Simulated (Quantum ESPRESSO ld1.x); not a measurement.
The numbers below are computed, except where a source is named.
Charge is removed step by step from the 5p level of neutral mendelevium, starting from [Rn] 5f13 7s2. Code: ld1.x of Quantum ESPRESSO 7.5. Model: non-relativistic Kohn-Sham, LDA (Slater exchange, Perdew-Zunger correlation), spin-unpolarised, spherical densities, point nucleus; relativity is left out, which matters for an element this heavy.

removed (e),E - E(0) (eV),eigenvalue (eV),E minus straight line (eV)
0,0.000,-255.63,0.000
0.25,64.434,-259.88,-1.664
0.5,129.95,-264.29,-2.243
0.75,196.59,-268.86,-1.700
1,264.39,-273.55,0.000

Removing the whole electron costs 264.39 eV by Delta-SCF, against 255.63 eV from minus the eigenvalue at the starting occupation. Slater's transition state (half an electron removed) gives 264.29 eV. Integrating minus the eigenvalue over the occupation (Janak's theorem) gives 264.39 eV. The mean slope of the eigenvalue, de/dn, is 17.9 eV per electron.

Cost: 5 timed runs behind this took 1 to 1.4 s of wall time each (median 1.1 s), on one thread (processor not recorded).
